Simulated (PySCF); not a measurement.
C₂H₈AlN, SMILES [NH2][Al]([CH3])[CH3]. Heavy atoms are numbered as in [Al:1]([CH3:2])([CH3:6])[NH2:10]. Hydrogens are named by the atom that carries them.

Geometry: B3LYP-D3(BJ)/def2-SVP. The structure was generated by enumeration; whether it is a known compound was not checked. One conformer was computed; it need not be the lowest.

Level of theory: PBE0/def2-TZVP (PySCF).

ESP charges are fitted to the potential on shells at 1.4 to 2.0 van der Waals radii. Atomic charges (e), one atom of each kind:

```json
[
 {"atom": "Al1", "Mulliken": "0.62", "meta-Löwdin": "0.87", "ESP fit": "1.27", "Löwdin": "___", "IAO": "1.09"},
 {"atom": "C2 (CH3)", "Mulliken": "-0.63", "meta-Löwdin": "-0.67", "ESP fit": "-1.00", "Löwdin": "-0.50", "IAO": "-0.82"},
 {"atom": "H on C2", "Mulliken": "0.14", "meta-Löwdin": "0.12", "ESP fit": "0.22", "Löwdin": "___", "IAO": "0.15"},
 {"atom": "N10 (NH2)", "Mulliken": "-0.66", "meta-Löwdin": "-0.75", "ESP fit": "-1.41", "Löwdin": "___", "IAO": "-0.88"},
 {"atom": "H on N10", "Mulliken": "0.23", "meta-Löwdin": "0.23", "ESP fit": "0.45", "Löwdin": "0.16", "IAO": "0.26"}
]
```

Complete the blanks. (Estimate from the structure and the level; the computed values follow.)


- Al1, Löwdin: 0.12
- H on C2, Löwdin: 0.13
- N10 (NH2), Löwdin: -0.26
